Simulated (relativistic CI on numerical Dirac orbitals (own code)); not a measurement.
Es3+ (5f10) in a crystal field

Calculated by Dirac-Coulomb-Breit CI, KLI orbitals optimised for each configuration, a model potential for QED, valence Slater integrals scaled by 0.85, one configuration in a parametric crystal field (own radial code).

Field parameters in Wybourne normalisation. The field is a parameter set, without covalency.

S is read from ⟨S²⟩ = S(S + 1).

Levels (cm⁻¹, degeneracy): 0 (2), 15 (1), 56 (2), 328 (1), 362 (2), 472 (1), 519 (2), 752 (1), 797 (2), 955 (1), 1018 (2), 10672 (1).

Question: Which field gives this pattern?
A. D3d, B20 = 1680, B40 = -1010, B43 = 2500, B60 = -540, B63 = 1510, B66 = 1810 cm⁻¹
B. D3d, B20 = -1980, B40 = -450, B43 = -330, B60 = 1110, B63 = 1230, B66 = -830 cm⁻¹
C. D3d, B20 = -1340, B40 = 2170, B43 = 1920, B60 = 1770, B63 = 1770, B66 = 1840 cm⁻¹

Answer: C. D3d, B20 = -1340, B40 = 2170, B43 = 1920, B60 = 1770, B63 = 1770, B66 = 1840 cm⁻¹, ground level with S = 1.81.
